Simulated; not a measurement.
Cost and result for the atomization energy of `B[Si@@H]1C[C@H]1F` (11 atoms, 11 bonds).

```tsv
atom	x (Å)	y (Å)	z (Å)
B1	-0.6537	-1.1534	-1.6548
Si2	-0.6047	0.3757	-0.4471
C3	1.0225	0.7828	0.4563
C4	0.0980	0.0019	1.3051
F5	-0.4429	0.6516	2.3767
H6	-1.4744	-1.2984	-2.5095
H7	0.1753	-2.0024	-1.5030
H8	-1.5385	1.5220	-0.4298
H9	1.9436	0.3116	0.1333
H10	1.1175	1.8314	0.7206
H11	0.3572	-1.0228	1.5521
```

The species carries charge 0 and has multiplicity 1. The geometry is a stationary point of PBE0-D4/def2-TZVP. Program: an electronic-structure code. All runs use 4 threads of an Arm Neoverse V1 on a shared host. Times are those of one run each, without the atoms' runs, and a repeat can differ threefold. Electronic energies, without spin–orbit coupling; frozen cores. CCSD(T)/CBS adds CCSD(T) − MP2 in def2-TZVPP to the MP2 limit, and its time is that of the two runs behind it. T1 = 0.017. B3LYP takes the VWN-RPA correlation (the form of Gaussian; ORCA's B3LYP/G).

CCSD(T)/CBS is a level of theory with its own doubt, some kJ/mol a heavy atom from the limit and from the frozen cores, so smaller differences don't rank the functionals.

| level | functions | wall time | atomization (kJ/mol) | difference from CCSD(T)/CBS | per bond |
| --- | --- | --- | --- | --- | --- |
| PBE-D4/def2-TZVPP (with forces) | 250 | 2.6 s | 4029.1 | 116.0 | 10.5 |
| PBE0-D4/def2-TZVPP | 250 | 2.7 s | 3958.0 | 44.9 | 4.1 |
| B3LYP-D4/def2-TZVPP (with forces) | 250 | 4.5 s | 3933.9 | 20.8 | 1.9 |
| r2SCAN-D4/def2-TZVPP (with forces) | 250 | 5 s | 3966.9 | 53.8 | 4.9 |
| B2PLYP/def2-TZVPP | 250 | 5.5 s | 3887.2 | -25.9 | -2.4 |
| ωB97X-V/def2-TZVPP | 250 | 7.5 s | 3944.2 | 31.1 | 2.8 |
| ωB97M-V/def2-TZVPP (with forces) | 250 | 11 s | 3941.1 | 28.0 | 2.5 |
| MP2/def2-QZVPP | 478 | 22 s | 3935.8 | 22.7 | 2.1 |
| CCSD(T)/def2-TZVPP | 250 | 2.3 min | 3818.4 | -94.7 | -8.6 |
| CCSD(T)/CBS(def2) | – | 2.7 min | 3913.1 | 0.0 | 0.0 |

The D4 term adds +33.1 kJ/mol with B3LYP and +17.3 kJ/mol with PBE0; it sums over pairs of atoms, weighted by their polarisabilities, and B3LYP, whose exchange is more repulsive, gets the larger term. In def2-TZVPP, CCSD(T) changes the Hartree–Fock value by +925.0 kJ/mol (the triples alone add +60.6 kJ/mol) and MP2 changes it by +986.4 kJ/mol; breaking electron pairs costs correlation energy, which Hartree–Fock lacks. From PBE to PBE0 (25 % exact exchange), in def2-TZVPP and without D4, the atomization energy moves by −67.9 kJ/mol: exact exchange takes away binding that semilocal exchange gives to molecules.
